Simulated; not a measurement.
Reactions of CH8GeOSi (`C[SiH2][GeH2][OH]`).

Gas-phase electronic energies from the program, PBE0-D4/def2-TZVP geometries. CBS: MP2 limit from def2 TZ/QZ plus the TZ coupled-cluster correction, frozen cores. This one scheme is used for every species, atoms too. DFT in def2-TZVPP. Open shells (•) are unrestricted, without spin–orbit coupling. Spin–orbit coupling would lower the free atoms: a little for C, O, Si; clearly for Ge. Bonds to Ge, Se are less sure, by a few kJ/mol each and by 10 to 20 or more in all where they break to atoms, as the def2 sets lack core-valence functions. Scalar relativity is left out up to krypton. One conformer a species, not always the lowest.

```
                                                      reaction  CCSD(T)/CBS(def2) (kcal/mol)
`C[SiH2][GeH2][OH]` + `C[SeH]` → `C[Se][GeH2][OH]` + `C[SiH3]`                         -14.2
  `C[SiH2][GeH2][OH]` → `[CH2]` (triplet) + `[OH][GeH2][SiH3]`                             ?
        `C[SiH2][GeH2][OH]` + PH₃ → `C[SiH2][GeH2][PH2]` + H₂O                          -3.9
    `C[SiH2][GeH2][OH]` + CH₃SH → `C[S][GeH2][OH]` + `C[SiH3]`                         -10.1
   `C[SiH2][GeH2][OH]` + SiH₄ → `[OH][GeH2][SiH3]` + `C[SiH3]`                             ?
                 `C[SiH2][GeH2][OH]` → `[OH][GeH3]` + `C[SiH]`                          59.2
                   `C[SiH2][GeH2][OH]` → `[GeH2]` + `C[SiH2]O`                          26.1
              `C[SiH2][GeH2][OH]` → C• + Ge• + 8 H• + O• + Si•                         940.1
```

Q: Fill in the missing values. (An estimate is asked.)

A: the program gave: `C[SiH2][GeH2][OH]` → `[CH2]` (triplet) + `[OH][GeH2][SiH3]`: +113.9 kcal/mol; `C[SiH2][GeH2][OH]` + SiH₄ → `[OH][GeH2][SiH3]` + `C[SiH3]`: +0.2 kcal/mol.

Largest T1 diagnostic: 0.013, for PH₃.

Wall-clock times of runs on species here (3 to 13 atoms): PBE0-D4/def2-TZVPP single point (16 runs), 0.2 to 17 s each; CCSD(T)/def2-TZVPP single point (16 runs), 0.3 s to 12 min each; PBE0-D4/def2-TZVP relaxation (16 runs), 0.8 s to 5.6 min each; PBE0-D4/def2-TZVP vibrational analysis (13 runs), 0.8 s to 5.6 min each. They ran on 2 to 4 threads of various AMD EPYC, Arm Neoverse and Intel Xeon processors (where recorded). Some hosts were shared with other jobs. The program was a development build.
